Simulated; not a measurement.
Reactions of C3H7FS (`CSC(C)F`).

Program: an electronic-structure code. Geometries: PBE0-D4/def2-TZVP. ΔE: electronic, gas phase. CCSD(T)/CBS adds triple-zeta CCSD(T) − MP2 to the extrapolated MP2 energy (def2 sets, frozen cores). This one scheme is used for every species. DFT in def2-TZVPP. Triplets are unrestricted, without spin–orbit coupling. For Se outer-core shells are correlated without core-valence functions, which leaves a few kJ/mol of doubt a bond. Scalar relativity is left out up to krypton. Each species was taken in one conformer, which may not be the lowest.

```tsv
reaction	CCSD(T)/CBS(def2) (kJ/mol)
`CSC(C)F` + NH₃ → `CSC(N)F` + CH₄	?
`CSC(C)F` + H–F → `CC(F)F` + CH₃SH	11
`CSC(C)F` + H₂ → `CSCF` + CH₄	-52
`CSC(C)F` → `[CH2]` (triplet) + `CC(F)S`	432
`CSC(C)F` + `[SiH3][SeH]` → `C[Se][SiH3]` + `CSCF`	21
`CSC(C)F` + `[SiH3][SiH]1[CH2][AlH]1` → `C[C@@H]1[AlH][Si@H]1[SiH3]` + `CC(F)S`	9
`CSC(C)F` + H₂ → `CCSC` + H–F	-92
`CSC(C)F` → `CSC` + `[CH]F`	387
`CSC(C)F` + `[F][AlH][S][SiH3]` → `[CH3][Al]([F])[S][SiH3]` + `CSCF`	?
`CSC(C)F` → `CSCF` + `[CH2]` (triplet)	?
```

**Question.** Fill in the missing values. (Estimate.)

**Answer.** Computed: `CSC(C)F` + NH₃ → `CSC(N)F` + CH₄: +2.8 kJ/mol; `CSC(C)F` + `[F][AlH][S][SiH3]` → `[CH3][Al]([F])[S][SiH3]` + `CSCF`: -34.1 kJ/mol; `CSC(C)F` → `CSCF` + `[CH2]` (triplet): +450.9 kJ/mol.

Largest T1 diagnostic: 0.018, for `[CH]F`.

Wall times of runs on species here (2 to 14 atoms): PBE0-D4/def2-TZVPP single point (20 runs), 0.05 to 7 s each; CCSD(T)/def2-TZVPP single point (20 runs), 0.1 s to 7.2 min each. They ran on 2 to 4 threads of various AMD EPYC, Arm Neoverse and Intel Xeon processors (where recorded). Some hosts were shared, so the times are rough. The program was a development build.
